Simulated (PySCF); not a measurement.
Molecule: SMILES CC(C)(C)[N+](=O)[O-], C$_{4}$H$_{9}$NO$_{2}$.

Structure with atom numbers: `[CH3:1][C:2]([CH3:3])([CH3:4])[N+:5](=[O:6])[O-:7]`. Hydrogens are named by the atom that carries them.

Geometry PBE0-D3(BJ)/def2-SVP throughout; GIAO in PySCF 2.14.0 with density-fitted response routines, gas phase, one conformer, non-relativistic; equivalent atoms averaged; functional PBE0.

Q: How do the shifts δ (against TMS, NH3, H2O at the same level) depend on the basis set? (ppm; last column core-seconds on 1 thread of an Arm Neoverse V1, shared host)

A: 
| basis set | functions | C2 | C1/C3/C4 | N5 | O6/O7 | H(C1)/H(C3)/H(C4) | core-s |
| --- | --- | --- | --- | --- | --- | --- | --- |
| pcSseg-0 | 81 | 89.0 | 32.2 | 452.9 | 750.0 | 1.84 | 7.9 |
| cc-pVDZ | 143 | 82.2 | 28.6 | 412.9 | 610.8 | 1.37 | 16 |
| def2-SVP | 143 | 79.2 | 27.7 | 406.7 | 612.0 | 1.34 | 15 |
| aug-cc-pVDZ | 242 | 82.6 | 27.8 | 405.5 | 595.8 | 1.56 | 34 |
| def2-TZVP | 271 | 84.7 | 29.1 | 432.5 | 634.4 | 1.46 | 41 |

Q: Which nucleus moves most, in ppm?

A: O6/O7 (oxygen bonded to N): from 595.8 ppm with aug-cc-pVDZ to 750.0 ppm with pcSseg-0. The smallest spread is 0.50 ppm, at H(C1)/H(C3)/H(C4). Proton shifts span only some 12 ppm, so a few tenths of a ppm matter as much there as several ppm in carbon.

Q: Taking the largest basis, def2-TZVP (271 functions), as the yardstick, rank the others by their worst heavy-atom deviation.

A: cc-pVDZ 23.6 ppm (143 functions), def2-SVP 25.8 ppm (143 functions), aug-cc-pVDZ 38.6 ppm (242 functions), pcSseg-0 115.6 ppm (81 functions).

A small basis that lands close on one nucleus may do so by chance; judge by the trend and by all nuclei.
